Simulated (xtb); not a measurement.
xtb input (GFN2-xTB):

```bash
xtb mol.xyz --gfn 2 --sp --chrg 1 --uhf 0
```
mol.xyz:
```
4

F     -1.12166388    -0.97894471     0.01107268
C     -0.37832909     0.02860251     0.00230053
F     -0.96179234     1.13645859     0.00159634
Cl     1.23653415    -0.09348471    -0.00751908
```

Output:

```
-----------------------------------------------------------
     |                   =====================                   |
     |                           x T B                           |
     |                   =====================                   |
     |                         S. Grimme                         |
     |          Mulliken Center for Theoretical Chemistry        |
     |                    University of Bonn                     |
      -----------------------------------------------------------

   xtb is free software: you can redistribute it and/or modify it under
   the terms of the GNU Lesser General Public License as published by
   the Free Software Foundation, either version 3 of the License, or
   (at your option) any later version.

   xtb is distributed in the hope that it will be useful,
   but WITHOUT ANY WARRANTY; without even the implied warranty of
   MERCHANTABILITY or FITNESS FOR A PARTICULAR PURPOSE.  See the
   GNU Lesser General Public License for more details.

   Cite this work as:
   * C. Bannwarth, E. Caldeweyher, S. Ehlert, A. Hansen, P. Pracht,
     J. Seibert, S. Spicher, S. Grimme, WIREs Comput. Mol. Sci., 2020, 11,
     e01493. DOI: 10.1002/wcms.1493

   for GFN2-xTB:
   * C. Bannwarth, S. Ehlert and S. Grimme., J. Chem. Theory Comput., 2019,
     15, 1652-1671. DOI: 10.1021/acs.jctc.8b01176
   for GFN1-xTB:
   * S. Grimme, C. Bannwarth, P. Shushkov, J. Chem. Theory Comput., 2017,
     13, 1989-2009. DOI: 10.1021/acs.jctc.7b00118
   for GFN0-xTB:
   * P. Pracht, E. Caldeweyher, S. Ehlert, S. Grimme, ChemRxiv, 2019, preprint.
     DOI: 10.26434/chemrxiv.8326202.v1
   for GFN-FF:
   * S. Spicher and S. Grimme, Angew. Chem. Int. Ed., 2020, 59, 15665-15673.
     DOI: 10.1002/anie.202004239

   for ALPB and GBSA implicit solvation:
   * S. Ehlert, M. Stahn, S. Spicher, S. Grimme, J. Chem. Theory Comput.,
     2021, 17, 4250-4261. DOI: 10.1021/acs.jctc.1c00471

   for ddCOSMO and CPCM-X implicit solvation:
   * M. Stahn, S. Ehlert, S. Grimme, J. Phys. Chem. A,
     2023, XX, XXXX-XXXX. DOI: 10.1021/acs.jpca.3c04382

   for DFT-D4:
   * E. Caldeweyher, C. Bannwarth and S. Grimme, J. Chem. Phys., 2017,
     147, 034112. DOI: 10.1063/1.4993215
   * E. Caldeweyher, S. Ehlert, A. Hansen, H. Neugebauer, S. Spicher,
     C. Bannwarth and S. Grimme, J. Chem. Phys., 2019, 150, 154122.
     DOI: 10.1063/1.5090222
   * E. Caldeweyher, J.-M. Mewes, S. Ehlert and S. Grimme, Phys. Chem. Chem. Phys.
     2020, 22, 8499-8512. DOI: 10.1039/D0CP00502A

   for sTDA-xTB:
   * S. Grimme and C. Bannwarth, J. Chem. Phys., 2016, 145, 054103.
     DOI: 10.1063/1.4959605

   in the mass-spec context:
   * V. Asgeirsson, C. Bauer and S. Grimme, Chem. Sci., 2017, 8, 4879.
[...]
        17                         -0.3134143              -8.5284
       ...                                ...                  ...
        21                          0.0654325               1.7805
      -------------------------------------------------------------
                  HL-Gap            0.1270139 Eh            3.4562 eV
             Fermi-level           -0.7049129 Eh          -19.1817 eV

 SCC (total)                   0 d,  0 h,  0 min,  0.007 sec
 SCC setup                      ...        0 min,  0.000 sec (  2.454%)
 Dispersion                     ...        0 min,  0.000 sec (  0.639%)
 classical contributions        ...        0 min,  0.000 sec (  0.493%)
 integral evaluation            ...        0 min,  0.001 sec ( 17.166%)
 iterations                     ...        0 min,  0.004 sec ( 53.629%)
 molecular gradient             ...        0 min,  0.002 sec ( 21.580%)
 printout                       ...        0 min,  0.000 sec (  3.603%)

         :::::::::::::::::::::::::::::::::::::::::::::::::::::
         ::                     SUMMARY                     ::
         :::::::::::::::::::::::::::::::::::::::::::::::::::::
         :: total energy             -15.565270737172 Eh    ::
         :: gradient norm              0.033167669892 Eh/a0 ::
         :: HOMO-LUMO gap              3.456223881966 eV    ::
         ::.................................................::
         :: SCC energy               -15.623325638120 Eh    ::
         :: -> isotropic ES            0.180581195802 Eh    ::
         :: -> anisotropic ES          0.002754535673 Eh    ::
         :: -> anisotropic XC         -0.013539033578 Eh    ::
         :: -> dispersion             -0.001350759727 Eh    ::
         :: repulsion energy           0.058054900948 Eh    ::
         :: add. restraining           0.000000000000 Eh    ::
         :: total charge               1.000000000000 e     ::
         :::::::::::::::::::::::::::::::::::::::::::::::::::::

           -------------------------------------------------
          |                Property Printout                |
           -------------------------------------------------

    * Orbital Energies and Occupations

         #    Occupation            Energy/Eh            Energy/eV
      -------------------------------------------------------------
         1        2.0000           -1.3627800             -37.0831
         2        2.0000           -1.2079249             -32.8693
         3        2.0000           -1.1994403             -32.6384
         4        2.0000           -0.9789499             -26.6386
         5        2.0000           -0.9450024             -25.7148
         6        2.0000           -0.9347963             -25.4371
         7        2.0000           -0.9274794             -25.2380
         8        2.0000           -0.8600218             -23.4024
         9        2.0000           -0.8524034             -23.1951
        10        2.0000           -0.8333665             -22.6771
        11        2.0000           -0.7906394             -21.5144
        12        2.0000           -0.7684199             -20.9098 (HOMO)
        13                         -0.6414060             -17.4535 (LUMO)
Note: The following floating-point exceptions are signalling: IEEE_DENORMAL
normal termination of xtb
        14                         -0.4424642             -12.0401
        15                         -0.3275223              -8.9123
        16                         -0.3134507              -8.5294
        17                         -0.3134143              -8.5284
        18                         -0.2976254              -8.0988
        19                         -0.1247870              -3.3956
        20                          0.0462305               1.2580
        21                          0.0654325               1.7805
      -------------------------------------------------------------
                  HL-Gap            0.1270139 Eh            3.4562 eV
             Fermi-level           -0.7049129 Eh          -19.1817 eV

     #   Z          covCN         q      C6AA      α(0)
     1   9 F        0.829     0.071     8.780     3.501
     2   6 C        2.463     0.483    19.211     7.154
     3   9 F        0.829     0.071     8.780     3.501
     4  17 Cl       0.972     0.375    88.650    14.405

 Mol. C6AA /au·bohr⁶  :        383.321731
 Mol. C8AA /au·bohr⁸  :      11714.718413
 Mol. α(0) /au        :         28.560023

Wiberg/Mayer (AO) data.
largest (>0.10) Wiberg bond orders for each atom

 ---------------------------------------------------------------------------
     #   Z sym  total        # sym  WBO       # sym  WBO       # sym  WBO
 ---------------------------------------------------------------------------
     1   9 F    1.497 --     2 C    1.226     4 Cl   0.162     3 F    0.108
     2   6 C    3.906 --     4 Cl   1.453     3 F    1.226     1 F    1.226
     3   9 F    1.497 --     2 C    1.226     4 Cl   0.162     1 F    0.108
     4  17 Cl   1.777 --     2 C    1.453     1 F    0.162     3 F    0.162
 ---------------------------------------------------------------------------

Topologies differ in total number of bonds
Writing topology from bond orders to xtbtopo.mol

molecular dipole:
                 x           y           z       tot (Debye)
 q only:        0.253      -0.019      -0.002
   full:        0.814      -0.062      -0.005       2.076
molecular quadrupole (traceless):
                xx          xy          yy          xz          yz          zz
 q only:        2.558      -0.259      -0.842      -0.026      -0.002      -1.716
  q+dip:        4.266      -0.551      -2.985      -0.033       0.010      -1.281
   full:        4.131      -0.579      -3.488      -0.028       0.015      -0.643

           -------------------------------------------------
          | TOTAL ENERGY              -15.565270737172 Eh   |
          | GRADIENT NORM               0.033167669892 Eh/α |
          | HOMO-LUMO GAP               3.456223881966 eV   |
           -------------------------------------------------

------------------------------------------------------------------------
------------------------------------------------------------------------
 total:
 SCF:
```
